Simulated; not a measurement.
```xyz
12

N     0.2013   -0.8116    2.8379
C    -0.0173   -0.7138    1.5126
C    -0.1621   -0.6636    0.3174
C    -0.3074   -0.5350   -1.1159
Si    0.2582    1.1812   -1.6645
H     0.2249    0.0673    3.3329
H    -0.3649   -1.4974    3.3147
H    -1.3475   -0.6683   -1.4345
H     0.2928   -1.2783   -1.6530
H     1.6856    1.3841   -1.3092
H     0.1025    1.3127   -3.1395
H    -0.5660    2.2225   -0.9990
```

Charge 0, multiplicity 1.

(1) List the PBE/def2-TZVPP orbital energies in eV (the Gaussian-basis code of the program). (An estimate is asked.)

Answers

(1) The program gave: Occupied: -1779.37, -381.21, -269.26, -269.16, -268.45, -137.13, -93.86, -93.85, -93.85, -22.99, -18.95, -16.84, -13.60, -12.97, -12.81, -11.20, -10.61, -8.66, -8.45, -8.10, -8.05, -5.89, -4.97. Lowest empty: -0.13, 0.04, 0.29, 0.73, 0.93, 1.31, 1.59, 1.76.
